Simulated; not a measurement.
Br2.5+, configuration [Ar] 3d10 4s2 4p(up 1.75, down 0.75) (fractional occupations, a model configuration).

Calculated with a radial shooting solver on a logarithmic mesh with Libxc functionals: non-relativistic Kohn-Sham, r2SCAN, spin-polarised, spherical densities, point nucleus; meta-GGA in the generalised Kohn-Sham scheme.

Energy parts (eV):
part                       energy
total                  -69994.477
kinetic                 69955.339
electron-nucleus      -166364.549
Hartree                 28873.125
exchange-correlation    -2458.393

Orbitals (lengths in bohr, moments of r in powers of bohr):
| orbital | occ. | eigenvalue (eV) | <r^2> | <r^4> |
|---|---|---|---|---|
| 1s up | 1 | -13153.28 | 0.002557 | 0.00001663 |
| 1s down | 1 | -13153.16 | 0.002557 | 0.00001663 |
| 2s up | 1 | -1726.661 | 0.04409 | 0.003351 |
| 2s down | 1 | -1726.640 | 0.04409 | 0.003350 |
| 2p up | 3 | -1557.351 | 0.03414 | 0.002328 |
| 2p down | 3 | -1557.259 | 0.03414 | 0.002328 |
| 3s up | 1 | -266.8817 | 0.3615 | 0.2071 |
| 3s down | 1 | -266.7811 | 0.3615 | 0.2068 |
| 3p up | 3 | -206.9502 | 0.3770 | 0.2401 |
| 3p down | 3 | -206.8235 | 0.3768 | 0.2393 |
| 3d up | 5 | -100.7780 | 0.4247 | 0.3894 |
| 3d down | 5 | -100.6054 | 0.4224 | 0.3827 |
| 4s up | 1 | -48.4250 | 2.903 | 12.77 |
| 4s down | 1 | -46.9027 | 2.910 | 12.90 |
| 4p up | 1.75 | -34.7956 | 3.713 | 21.41 |
| 4p down | 0.75 | -33.3095 | 3.749 | 22.04 |

The highest occupied level is 4p down at -33.309 eV. The electron density at the nucleus is 2.959e+04 e/bohr^3. The spin density at the nucleus is -0.1023 e/bohr^3 (1s -0.1575, 2s 0.0752, 3s 0.1704, 4s -0.1905), a Fermi contact field of -5.36 T.

The run behind this took 0.17 s (wall time) on one thread (processor not recorded).
